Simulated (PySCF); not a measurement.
Geometry:
```csv
atom,x (Å),y (Å),z (Å)
Al1,0.127,1.238,-0.783
C2,-0.590,1.218,-2.596
C3,1.000,2.737,0.109
N4,-1.189,0.414,0.465
C5,-2.250,0.811,0.905
S6,-3.616,1.322,1.468
Al7,-0.141,-1.252,0.778
C8,0.580,-1.227,2.589
C9,-1.026,-2.740,-0.121
N10,1.177,-0.424,-0.469
C11,2.253,-0.802,-0.890
S12,3.636,-1.288,-1.431
H13,-1.379,1.979,-2.721
H14,0.191,1.441,-3.342
H15,-1.030,0.242,-2.859
H16,1.900,3.064,-0.438
H17,0.329,3.610,0.177
H18,1.311,2.480,1.135
H19,1.376,-1.980,2.718
H20,1.012,-0.245,2.844
H21,-0.199,-1.449,3.338
H22,-1.929,-3.062,0.424
H23,-1.336,-2.471,-1.144
H24,-0.364,-3.618,-0.196
```

Geometry: PBE0-D3(BJ)/def2-SVP; GIAO absolute shieldings from PySCF 2.14.0 with density-fitted response routines, gas phase, non-relativistic, averaged over equivalent atoms.

At B3LYP/pcSseg-1 (pcSseg-2 on Al) (330 basis functions):
```json
{"atoms": "Al1/Al7", "σ (ppm)": "390.9"}
{"atoms": "C5/C11", "σ (ppm)": "5.1"}
{"atoms": "C2/C3/C8/C9", "σ (ppm)": "190.0"}
{"atoms": "N4/N10", "σ (ppm)": "121.3"}
{"atoms": "S6/S12", "σ (ppm)": "663.6"}
{"atoms": "H13/H14/H15/H16/H17/H18/H19/H20/H21/H22/H23/H24", "σ (ppm)": "31.77"}
```

Predict the values at PBE0/pcSseg-1 (pcSseg-2 on Al) on the same geometry.

Answers


```
                                          atoms  σ at PBE0/pcSseg-1 (pcSseg-2 on Al)  change
                                        Al1/Al7                                398.5    +7.6
                                         C5/C11                                 10.6    +5.5
                                    C2/C3/C8/C9                                194.7    +4.7
                                         N4/N10                                125.1    +3.8
                                         S6/S12                                673.8   +10.2
H13/H14/H15/H16/H17/H18/H19/H20/H21/H22/H23/H24                                31.63   -0.14
```

The largest change is at S6/S12 (sulfur bonded to C). Cost: 330 basis functions.

Wall-clock times with 24 atoms in the input: B3LYP/pcSseg-1 Al:pcSseg-2 NMR shielding, 43 s; PBE0/pcSseg-1 Al:pcSseg-2 NMR shielding, 61 s. They ran on 2 threads of Intel Xeon 6975P-C. The times give a sense of scale, and aren't a controlled comparison. The hosts were shared with other jobs, which can slow a run.
